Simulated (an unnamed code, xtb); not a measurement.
# Ligand exchange: GaH3 + B(CH3)2(SH) → GaH2(SH) + BH(CH3)2

Species: GaH3 `[GaH3]`, singlet; B(CH3)2(SH), singlet; GaH2(SH), singlet; BH(CH3)2, singlet. The partners trade H for SH: Ga–H and B–SH bonds give way to Ga–SH and B–H.

Shapes, held fixed at every level: PBE0-D4/def2-TZVP. Programs: unnamed code, xtb 6.7.1, xtb 6.7.1 later snapshot. The zero-point and thermal change to 298 K, harmonic and unscaled (PBE0-D4/def2-TZVP), is +3.0 kJ/mol.

```
                level                    kind  ΔH(298 K) (kJ/mol)  less CCSD(T)/def2-TZVPP
             GFN1-xTB          semi-empirical               +40.6                    +49.0
        HF/def2-TZVPP            Hartree–Fock               -21.3                    -12.9
    PBE-D4/def2-TZVPP                     GGA                -5.9                     +2.5
r2SCAN0-D4/def2-TZVPP           global hybrid               -10.1                     -1.7
   wB97M-V/def2-TZVPP  range-separated hybrid                -8.1                     +0.3
    B2PLYP/def2-TZVPP           double hybrid               -12.6                     -4.2
        CCSD/def2-SVP   coupled cluster or CI                -1.0                     +7.4
      CCSD/def2-TZVPP   coupled cluster or CI               -10.6                     -2.2
   CCSD(T)/def2-TZVPP   coupled cluster or CI                -8.4                      0.0
```

The highest level, CCSD(T)/def2-TZVPP, gives ΔH(298 K) = -8.4 kJ/mol; the levels span -21.3 to +40.6. They disagree on the sign: 1 of 9 are positive. The column of differences is taken from that level and isn't an error. No measured value is set beside it here. Relativity is left out for Ga. Outer-core shells of Ga are correlated in most correlated rows, in sets that cover them unevenly.

Cost: PBE0-D4/def2-TZVP vibrational analysis in the unnamed code (4 runs, 4 to 11 atoms), 14 s to 2.7 min each on 2 threads. The times give a sense of scale. Some hosts were shared, so the times are rough. The unnamed code was a development build.
